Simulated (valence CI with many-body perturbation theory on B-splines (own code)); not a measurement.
## Md XIX in brief

Method: valence CI with perturbative core correlation (CI+MBPT): five valence electrons over a frozen Dirac-Fock core [Xe] 4f14 5d10, radial functions for each j: 7 s, 7 p, 7 d, 7 f, 4 g, 2 h, with the one-electron correlation potential Σ1, the two-electron term Σ2, the three-electron term Σ3, Breit, model QED; selected CI, second order for the rest, scaled by the run's own slope (own B-spline code, finite nucleus).

No measured spectrum was set against this ion. As an estimate, terms of the open shell hold to a few per cent of their energy, and close levels can change places; configurations with another count of f electrons can be misplaced by thousands of cm⁻¹. Among the levels kept, up to 1400 cm⁻¹ of a level comes from second order outside the variational space, and about a tenth of that is noise between levels of different J, which matters for small intervals.

Levels are named by their leading jj configuration (3d3/2^4 stands for four electrons in 3d with j = 3/2), which in mixed levels can hold well under half, so a name can repeat and another be missing.

Rates and lifetimes use the calculated energies. Strong lines usually hold to 10 to 20 %, long lifetimes can be off by a factor of two.

(1) What is the ground level?

(2) What is the ionisation energy?

(3) Among levels below 301640 cm⁻¹, which E1 lines absorb most strongly from the ground level?

(4) Where does the other parity begin?

(5) Name the longest-lived excited levels whose lifetime is computed, and their main decay.

Results:

(1) (5f5/2^3 6s^2) J=9/2, composition 70 % 5f³6s² ⁴I° + 24 % 5f³6s² ²H° + 3 % 5f³6s² ²G°, g = 0.787.

(2) 369.8 eV; NIST lists 386 ± 20 eV (theoretical).

(3) to (5f5/2^3 6s 6p1/2) J=7/2 at 39.60 nm, f = 0.0535; to (5f5/2^3 6s 6p1/2) J=11/2 at 41.07 nm, f = 0.0472; to (5f5/2^2 5f7/2 6s 6p1/2) J=11/2 at 38.42 nm, f = 0.0282.

(4) At (5f5/2^4 6s) J=7/2, 195090 cm⁻¹.

(5) (5f5/2^3 6s^2) J=5/2 at 28835 cm⁻¹ lives 200 ms, mostly by M1 to (5f5/2^3 6s^2) J=3/2; (5f5/2^2 6s^2 6p1/2) J=9/2 at 51351 cm⁻¹ lives 50.8 ms, mostly by M1 to (5f5/2^2 5f7/2 6s^2) J=9/2; (5f5/2^2 5f7/2 6s^2) J=15/2 at 46811 cm⁻¹ lives 49.4 ms, mostly by M1 to (5f5/2^2 5f7/2 6s^2) J=13/2. The lifetime of (5f5/2^3 6s^2) J=3/2 is too uncertain to give, and may be longer.

Run time: the run behind this took 27 min of wall time on one thread of Intel Xeon at 2.3 GHz. The host was shared with other jobs, which can slow a run.
